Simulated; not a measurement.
Compare A (`C/C=C1\N[SiH2]1`) with its isomer B (`CC([SiH3])=C=N`).

Calculated with an electronic-structure code (gas phase, PBE0-D4/def2-TZVP geometries, no zero-point term in ΔE). CBS: MP2 limit from def2 TZ/QZ plus the TZ coupled-cluster correction, frozen cores. Functionals use def2-TZVPP. B3LYP here is the variant with VWN-RPA as its local correlation; programs differ in this. Each species was taken in one conformer, which may not be the lowest.

Task: Which is lower in electronic energy at CCSD(T)/CBS, and by how much? (Best estimate.)

Result: the program gave: B, by 28.2 kJ/mol.

Task: Give E(B) − E(A) in kJ/mol with PBE-D4, B3LYP, MP2/def2-TZVPP, CCSD/def2-TZVPP, B3LYP-D4, PBE0-D4, LDA (SPW92). (Estimate.)

Result: The calculation gave: PBE-D4 -31.1, B3LYP -42.2, MP2/def2-TZVPP -30.2, CCSD/def2-TZVPP -35.6, B3LYP-D4 -42.5, PBE0-D4 -27.1, LDA (SPW92) -10.3. None reverses the order clearly.

Task: Does the order hold for the free energy at 298.15 K (harmonic terms from PBE0-D4)? (Best estimate.)

Result: The calculation gave: Yes: G(B) − G(A) = -39.1 kJ/mol, for one conformer each.

Largest T1 diagnostic: 0.014.

From BLYP to BHLYP (50 % exact exchange), in def2-TZVPP and without D4, E(B) − E(A) moves by +8.8 kJ/mol. In def2-TZVPP, CCSD(T) changes the Hartree–Fock value by +21.9 kJ/mol (the triples alone add +0.1 kJ/mol) and MP2 changes it by +27.2 kJ/mol.

Wall times of runs on species here (12 atoms): PBE-D4/def2-TZVPP single point (2 runs), 1.1 to 2.1 s each; B3LYP-D4/def2-TZVPP single point (2 runs), 1.9 to 3.9 s each; PBE0-D4/def2-TZVP relaxation (2 runs), 13 to 30 s each; PBE0-D4/def2-TZVP vibrational analysis (2 runs), 71 s to 2.2 min each. They ran on 4 threads of Arm Neoverse V2 (where recorded). Some hosts were shared, so the times are rough. The program was a development build.
